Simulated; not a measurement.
All-electron atom: Se19+ in [Ne] 3s2 3p3.

All-electron calculation, Dirac Kohn-Sham, LB94 model potential, spin-unpolarised, spherical densities, finite nucleus; open shells fill j = l - 1/2 first; Fermi nuclear charge, rms radius 4.14 fm. Program: a radial shooting solver on a logarithmic mesh with Libxc functionals.

Energy parts (hartree):
| part | energy |
|---|---|
| kinetic | 2289.72840 |
| electron-nucleus | -4921.69955 |
| Hartree | 471.80995 |
(The LB94 potential has no energy functional, so no total or exchange-correlation energy is given.)

Orbitals (lengths in bohr, moments of r in powers of bohr; r(90%) holds 90 % of the orbital's charge):
orbital,occ.,eigenvalue (hartree),<1/r>,<r^4>,r(90%)
1s1/2,2,-491.3361,34.60,0.00001744,0.0786
2s1/2,2,-87.97087,7.761,0.003293,0.298
2p1/2,2,-82.11184,7.734,0.002254,0.271
2p3/2,4,-80.52908,7.496,0.002418,0.276
3s1/2,2,-31.15336,2.956,0.1144,0.720
3p1/2,2,-29.20527,2.908,0.1086,0.714
3p3/2,1,-28.86465,2.849,0.1138,0.722
3d3/2,0,-25.96000,2.736,0.08250,0.671
3d5/2,0,-25.88882,2.721,0.08359,0.673
4s1/2,0,-15.93480,1.541,1.419,1.34

The highest occupied level is 3p3/2 at -785.45 eV. For comparison, the ionisation energy in NIST's Atomic Spectra Database is 798 eV (semi-empirical). In exact Kohn-Sham theory the highest level is minus the ionisation energy, but local and semilocal functionals leave it too shallow, through self-interaction and a potential that decays too fast; potentials with the right tail come closer. The electron density at the nucleus is 4e+04 e/bohr^3. The density falls to 0.001 e/bohr^3 at r = 1.28 bohr.

Beside tabulated values, note that spin-unpolarised runs miss the spin-polarisation part of the exchange energy of open shells.

Run time: the run behind this took 0.05 s of wall time on one thread (processor not recorded).
